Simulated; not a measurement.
An input meant for Ni(tmeda)(SMe)2 (C₈H₂₂N₂NiS₂) (charge 0, singlet; atoms displaced at random, 0.03 Å in each coordinate).

```yaml
crystal:
  periodic: [false, false, false]
  atoms:
    - {symbol: Ni, position_ang: [-0.325710, -0.394253, -0.007046]}
    - {symbol: N, position_ang: [1.614711, -0.264682, -0.127054]}
    - {symbol: C, position_ang: [2.237134, -0.763157, 1.139588]}
    - {symbol: C, position_ang: [2.204116, -1.188675, -1.171613]}
    - {symbol: C, position_ang: [1.969694, 1.149087, -0.363741]}
    - {symbol: C, position_ang: [1.077926, 2.070385, 0.456792]}
    - {symbol: N, position_ang: [-0.332420, 1.637053, 0.133380]}
    - {symbol: C, position_ang: [-0.828801, 2.165385, -1.178251]}
    - {symbol: C, position_ang: [-1.167967, 2.156692, 1.120130]}
    - {symbol: H, position_ang: [3.322974, -0.734905, 1.182920]}
    - {symbol: H, position_ang: [1.871299, -1.885489, 1.323651]}
    - {symbol: H, position_ang: [1.844151, -0.113945, 2.064829]}
    - {symbol: H, position_ang: [3.337185, -1.116412, -1.274201]}
    - {symbol: H, position_ang: [1.811224, -0.836474, -2.098185]}
    - {symbol: H, position_ang: [1.845241, -2.209349, -1.008447]}
    - {symbol: H, position_ang: [1.830905, 1.275770, -1.467976]}
    - {symbol: H, position_ang: [3.090076, 1.325887, -0.162682]}
    - {symbol: H, position_ang: [1.295964, 3.096385, 0.219501]}
    - {symbol: H, position_ang: [1.255503, 1.874716, 1.545139]}
    - {symbol: H, position_ang: [-0.758411, 3.339497, -1.164337]}
    - {symbol: H, position_ang: [-1.867370, 1.820847, -1.309626]}
    - {symbol: H, position_ang: [-0.209167, 1.873946, -1.976092]}
    - {symbol: H, position_ang: [-1.236633, 3.260513, 1.251091]}
    - {symbol: H, position_ang: [-2.300796, 1.850789, 1.010692]}
    - {symbol: H, position_ang: [-0.890508, 1.761157, 2.143875]}
    - {symbol: S, position_ang: [-2.539683, -0.387703, -0.166407]}
    - {symbol: C, position_ang: [-3.269666, -1.131464, 1.272489]}
    - {symbol: H, position_ang: [-2.706333, -2.090790, 1.530331]}
    - {symbol: H, position_ang: [-4.343995, -1.299487, 1.220412]}
    - {symbol: H, position_ang: [-3.087137, -0.500708, 2.174654]}
    - {symbol: S, position_ang: [-0.358353, -2.577343, 0.195907]}
    - {symbol: C, position_ang: [-1.046113, -3.247248, -1.386721]}
    - {symbol: H, position_ang: [-2.035079, -2.710095, -1.531264]}
    - {symbol: H, position_ang: [-1.183445, -4.311242, -1.276082]}
    - {symbol: H, position_ang: [-0.354770, -3.050190, -2.193535]}
basis:
  gaussian: {orbitals: def2-SVPD, fitting: {mean_field: def2-universal-jkfit}}
total_charge: -3
magnetization: {spin_polarized: true, initial_magnetization: 1}
hamiltonian: {xc: {name: SVWN5}}
scf: {omitted_lower_state_checks: [starts]}
```

```sh
$ dft run in.yaml --threads 2 --pin off --events-out ev --progress --plain --max-ram 32768MiB --backend cuda --devices 0, --max-vram 18GiB
```

It prints (some lines left out):

```
Functional definition: SVWN5
1670 factors; integrals over basis functions are off by at most 2.6e-1 eV
mean field evaluation 1: about -73261.8224 eV, gradient 3.1e2 eV
mean field evaluation 2: about -66652.5026 eV, gradient 1.7e3 eV
mean field evaluation 4: about -73383.7945 eV, gradient 3.5e2 eV
mean field evaluation 8: about -73806.1573 eV, gradient 2.2e2 eV
mean field evaluation 16: about -74071.2521 eV, gradient 9.8e-1 eV
mean field evaluation 32: about -74071.3006 eV, gradient 6.0e-5 eV
mean field -74071.30064916 eV, -2722.0700915258 hartree, gradient 2.4e-6 eV, S^2 1.369253; 0 other end points of the search recorded, 0 dependent functions left out
reference -74071.30070474 eV, -2722.0700935683 hartree; 74, 73 occupied and 390, 391 virtual orbitals, 1670 factors
Total energy: -74071.30070474 eV, -2722.0700935683 hartree
Checks for a lower state left out: starts
```

(1) What is wrong with this run?

Answers

(1) The charge is far from what the species holds (-3 typed, 0 meant). The calculation finished and met its thresholds. The result belongs to that input, not to the species as meant. The charge -3 doublet is spin-contaminated (final ⟨S²⟩ up to 1.37, 0.75 for a pure state).

The run behind this (35 atoms in its input) needed 20 s of wall time on one NVIDIA H100 GPU, with 2 threads of AMD EPYC 7R13. The host and GPU were shared, so the time is rough. The program was a development build.
